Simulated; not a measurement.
Program: an electronic-structure code.

Input file:

```yaml
crystal:
  periodic: [false, false, false]
  atoms:
    - { symbol: C, position_ang: [-1.9393, -0.0777, -0.6082] }
    - { symbol: Ge, position_ang: [-0.4144, -1.1713, -0.5729] }
    - { symbol: B, position_ang: [1.0165, -0.2247, 0.4375] }
    - { symbol: "N", position_ang: [1.7117, 0.3108, 1.793] }
    - { symbol: Al, position_ang: [2.5946, 1.1778, 0.4996] }
    - { symbol: H, position_ang: [-2.329, 0.185, 0.4148] }
    - { symbol: H, position_ang: [-1.7108, 0.9273, -1.1166] }
    - { symbol: H, position_ang: [-2.7562, -0.5281, -1.1893] }
    - { symbol: H, position_ang: [0.0739, -1.4296, -1.9768] }
    - { symbol: H, position_ang: [-0.7544, -2.5042, 0.1546] }
    - { symbol: H, position_ang: [0.9402, 0.99, 2.1955] }
    - { symbol: H, position_ang: [3.6442, 2.2894, 0.0028] }
basis:
  gaussian: { orbitals: def2-SVP }
hamiltonian:
  xc: pbe
  dispersion: d4
neb:
  order_check: false
  images: 9
  f_tol: 0.05
  max_iterations: 8
  initial_path: idpp
  final_atoms:
    - { symbol: H, position_ang: [-2.37373, -6.13751, -1.1] }
    - { symbol: H, position_ang: [-1.94237, -3.20827, -3.34531] }
    - { symbol: H, position_ang: [0.76099, -0.43751, -1.28106] }
    - { symbol: H, position_ang: [-0.05636, -1.51996, 0.85059] }
    - { symbol: H, position_ang: [-2.7562, -0.5281, -1.1893] }
    - { symbol: H, position_ang: [-1.7108, 0.9273, -1.1166] }
    - { symbol: H, position_ang: [-2.329, 0.185, 0.4148] }
    - { symbol: Al, position_ang: [-1.64219, -4.79782, -1.60417] }
    - { symbol: "N", position_ang: [-1.0645, -3.71193, -2.90463] }
    - { symbol: B, position_ang: [-0.82154, -2.8521, -1.5596] }
    - { symbol: Ge, position_ang: [-0.4144, -1.1713, -0.5729] }
    - { symbol: C, position_ang: [-1.9393, -0.0777, -0.6082] }
```

Run as:

```bash
$ dft run input.yaml --threads 2 --pin off --max-ram 3072MiB --backend cpu --events-out ev --progress --plain --runs-dir out
```

Task: Does this input run?

Result: The input was rejected before any iteration.

```
Error: 10 input errors — fix all and re-run
  1. invalid value for `neb.final_atoms`: atom 0 is H but atom 0 of crystal.atoms is C — the final endpoint must list the same atoms in the same order
  2. invalid value for `neb.final_atoms`: atom 1 is H but atom 1 of crystal.atoms is Ge — the final endpoint must list the same atoms in the same order
  3. invalid value for `neb.final_atoms`: atom 2 is H but atom 2 of crystal.atoms is B — the final endpoint must list the same atoms in the same order
  4. invalid value for `neb.final_atoms`: atom 3 is H but atom 3 of crystal.atoms is N — the final endpoint must list the same atoms in the same order
  5. invalid value for `neb.final_atoms`: atom 4 is H but atom 4 of crystal.atoms is Al — the final endpoint must list the same atoms in the same order
  6. invalid value for `neb.final_atoms`: atom 7 is Al but atom 7 of crystal.atoms is H — the final endpoint must list the same atoms in the same order
  7. invalid value for `neb.final_atoms`: atom 8 is N but atom 8 of crystal.atoms is H — the final endpoint must list the same atoms in the same order
  8. invalid value for `neb.final_atoms`: atom 9 is B but atom 9 of crystal.atoms is H — the final endpoint must list the same atoms in the same order
  9. invalid value for `neb.final_atoms`: atom 10 is Ge but atom 10 of crystal.atoms is H — the final endpoint must list the same atoms in the same order
 10. invalid value for `neb.final_atoms`: atom 11 is C but atom 11 of crystal.atoms is H — the final endpoint must list the same atoms in the same order
```

Timing: the PBE-D4/def2-SVP path search behind this (12 atoms in its input) lasted 0.03 s of wall time on 2 threads of Intel Xeon Platinum 8488C (Sapphire Rapids). The host was shared, so the time is rough. The program was a development build.
